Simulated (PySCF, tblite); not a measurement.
Isomers of C4H10O2Si2. Computed with GFN2-xTB (tblite): harmonic, unscaled wavenumbers at the GFN2-xTB geometry, gas phase. The method is semi-empirical: single wavenumbers can be off by several per cent or more. Modes of hydrogen on silicon can be 10 to 20 % off. One conformer each.

Electronic energies: PBE0/pcSseg-1 single points on the GFN2-xTB geometries (PySCF, gas phase).

```
                          SMILES  electronic energy, lowest = 0 (kcal/mol)
    CC(=O)[Si@@H]1C[C@H]1O[SiH3]                                      45.3
         COC1=C(C)O[SiH2][SiH2]1                                      28.0
             C#CCCO[SiH2]O[SiH3]                                       8.5
CC(=O)[C@@H]1[SiH2][C@H]1O[SiH3]                                      39.3
         C=C[Si@](O)(C=O)[SiH2]C                                      15.2
       C=C[Si@@H](O)C(=C)O[SiH3]                                      12.6
             C#CC[SiH2]O[SiH2]OC                                       0.0
```

**Question.** How do GFN2-xTB zero-point energies change the relative energies?

**Answer.** 
```json
{"SMILES": "C#CC[SiH2]O[SiH2]OC", "ZPE (kcal/mol)": "78.0", "of it from modes above 1550 cm⁻¹": "42.2", "electronic (kcal/mol)": "0.0", "with ZPE, lowest = 0 (kcal/mol)": "0.0", "lowest mode (cm⁻¹)": "7i", "rings": "0"}
{"SMILES": "C#CCCO[SiH2]O[SiH3]", "ZPE (kcal/mol)": "77.2", "of it from modes above 1550 cm⁻¹": "41.1", "electronic (kcal/mol)": "8.5", "with ZPE, lowest = 0 (kcal/mol)": "7.7", "lowest mode (cm⁻¹)": "19i", "rings": "0"}
{"SMILES": "C=C[Si@@H](O)C(=C)O[SiH3]", "ZPE (kcal/mol)": "77.3", "of it from modes above 1550 cm⁻¹": "45.0", "electronic (kcal/mol)": "12.6", "with ZPE, lowest = 0 (kcal/mol)": "11.9", "lowest mode (cm⁻¹)": "10i", "rings": "0"}
{"SMILES": "C=C[Si@](O)(C=O)[SiH2]C", "ZPE (kcal/mol)": "79.0", "of it from modes above 1550 cm⁻¹": "46.2", "electronic (kcal/mol)": "15.2", "with ZPE, lowest = 0 (kcal/mol)": "16.1", "lowest mode (cm⁻¹)": "15", "rings": "0"}
{"SMILES": "COC1=C(C)O[SiH2][SiH2]1", "ZPE (kcal/mol)": "79.6", "of it from modes above 1550 cm⁻¹": "40.6", "electronic (kcal/mol)": "28.0", "with ZPE, lowest = 0 (kcal/mol)": "29.7", "lowest mode (cm⁻¹)": "51", "rings": "1"}
{"SMILES": "CC(=O)[C@@H]1[SiH2][C@H]1O[SiH3]", "ZPE (kcal/mol)": "77.6", "of it from modes above 1550 cm⁻¹": "40.7", "electronic (kcal/mol)": "39.3", "with ZPE, lowest = 0 (kcal/mol)": "38.9", "lowest mode (cm⁻¹)": "22", "rings": "1"}
{"SMILES": "CC(=O)[Si@@H]1C[C@H]1O[SiH3]", "ZPE (kcal/mol)": "78.5", "of it from modes above 1550 cm⁻¹": "41.6", "electronic (kcal/mol)": "45.3", "with ZPE, lowest = 0 (kcal/mol)": "45.8", "lowest mode (cm⁻¹)": "32", "rings": "1"}
```

The zero-point energies span 2.4 kcal/mol, from `C#CCCO[SiH2]O[SiH3]` to `COC1=C(C)O[SiH2][SiH2]1`. Slightly imaginary modes are left out of the zero-point energy: `C#CC[SiH2]O[SiH2]OC` 6.5i cm⁻¹, `C#CCCO[SiH2]O[SiH3]` 18.5i cm⁻¹ and `C=C[Si@@H](O)C(=C)O[SiH3]` 9.6i cm⁻¹. The order is unchanged.

**Question.** And how do the electronic energies of GFN2-xTB itself compare?

**Answer.** `C#CC[SiH2]O[SiH2]OC` 7.8; `C#CCCO[SiH2]O[SiH3]` 0.0; `C=C[Si@@H](O)C(=C)O[SiH3]` 41.3; `C=C[Si@](O)(C=O)[SiH2]C` 95.5; `COC1=C(C)O[SiH2][SiH2]1` 49.1; `CC(=O)[C@@H]1[SiH2][C@H]1O[SiH3]` 58.1; `CC(=O)[Si@@H]1C[C@H]1O[SiH3]` 77.6 kcal/mol, lowest = 0. Against the energies above, taken from the same isomer `C#CC[SiH2]O[SiH2]OC`, the largest difference is 72.5 kcal/mol.

Wall times with 18 atoms in the input: PBE0/pcSseg-1 NMR shielding in PySCF (7 runs), 38 to 83 s each. They ran on one thread of Arm Neoverse N1 or Arm Neoverse V1. Each time covers all that its run computed. The hosts were shared with other jobs.
